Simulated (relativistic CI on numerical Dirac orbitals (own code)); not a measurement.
## At LV: q coefficients and field-shift factors

Computed by Dirac-Coulomb-Breit CI, KLI orbitals optimised for each configuration, derivatives by finite differences, unscaled Slater integrals, QED left out (own radial code, finite nucleus).

Configuration list (outside the closed core [Ar] 3d10): 4s²4p, 4s4p², 4s²4d, 4p³, 4s²4f, 4s4p4d, 4s4p4f, 4p4d². Levels of other configurations are missing.

With x = (α/α₀)² − 1 an excitation energy changes as ω = ω₀ + qx; K = 2q/ω₀ is the relative enhancement. Terms are leading LS components, so labels can repeat. The field-shift factor is F = δν/δ⟨r²⟩ for the transition from the lowest level.

Lowest level 4s²4p ²P°1/2.

```
        Level  ω₀ (cm⁻¹)   q (cm⁻¹)      K  F (GHz/fm²)
  4s4p² ⁴P1/2    1049821     252400  0.481        -6440
 4s²4p ²P°3/2    1659590  2.173e+06   2.62         -692
  4s4p² ⁴P3/2    2562287  2.402e+06   1.87        -7050
  4s4p² ²D5/2    2654351   2.41e+06   1.82        -7000
  4s4p² ²D3/2    2784377  2.404e+06   1.73        -6780
  4s4p² ²P1/2    2809011  2.398e+06   1.71        -7070
  4s²4d ²D3/2    3313006  2.277e+06   1.37         -944
  4s²4d ²D5/2    3638282  2.657e+06   1.46         -787
   4p³ ²P°3/2    3803184  2.653e+06    1.4       -13100
4s4p4d ⁴F°3/2    4110162  2.491e+06   1.21        -7110
4s4p4d ⁴F°5/2    4192335  2.513e+06    1.2        -7060
  4s4p² ⁴P5/2    4286895  4.535e+06   2.12        -7600
4s4p4d ⁴D°1/2    4331214   2.52e+06   1.16        -7050
```

At this charge energies of transitions that change n are usually good to better than 1 %, and those within a shell (Δn = 0) to a few per cent.
